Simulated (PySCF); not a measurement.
Gas-phase XPS of `C1CN[SiH2]N1`, computed

C₂H₈N₂Si.
Z-matrix (Å and degrees, PBE0-D3(BJ)/def2-SVP geometry), rows numbered from 1:
```
C 
C   1  1.5283
N   2  1.4536  1  106.08
Si  3  1.7383  2  110.52  1    31.23
N   1  1.4539  2  106.09  3   -39.54
H   1  1.1097  2  109.17  3    82.21
H   1  1.1037  2  110.04  3  -160.34
H   2  1.1038  1  110.02  3  -120.80
H   2  1.1096  1  109.18  3   121.74
H   3  1.0117  2  115.73  1   179.11
H   4  1.5015  3  112.84  2  -132.16
H   4  1.5012  3  116.50  2   105.48
H   5  1.0119  1  115.63  2   178.78
```

Computed with PySCF, delta-SCF UKS SCAN, pcX-2 on the ionised atom, pcseg-1 elsewhere, spin-free X2C. Binding energies are ΔSCF values: E(core-ionised, relaxed orbitals) − E(ground state) at a fixed geometry, referred to the vacuum level.

Q: What binding energy does each computed site have?

A: 
```tsv
atom(s)	environment	level	binding energy (eV)	2p1/2 (eV)	count
Si4	SiH2 silicon	Si 2p3/2	106.83	107.46	1
C1/C2	sp3 carbon bound to nitrogen	C 1s	291.46	–	2
N3/N5	silicon-bound nitrogen	N 1s	404.23	–	2
Si4	SiH2 silicon	Si 1s	1846.76	–	1
```

Q: Which photon energy gives electrons from Si 1s of Si4 a kinetic energy of 100 eV, and what is their de Broglie wavelength?

A: hν = 1846.76 + 100 = 1946.76 eV, recoil neglected; λ = 12.264 Å/√(E/eV) = 1.23 Å.

Q: Which photon wavelength matches the Si 1s of Si4 threshold?

A: λ = hc/E = 12398.42 eV Å / 1846.76 eV = 6.714 Å.

Atoms equivalent by their bonding share one computed value, that of the first of them. The 2p values add to the ΔSCF energy of one spin-free hole a correction within the shell (spin–orbit coupling, ligand field). 2p1/2 minus 2p3/2 (ligand field included): Si 0.63 eV. Geometry: PBE0-D3(BJ)/def2-SVP, one conformer, isolated molecule.

The PySCF run behind this (13 atoms in its input) took 25 s of wall time on one thread (processor not recorded).
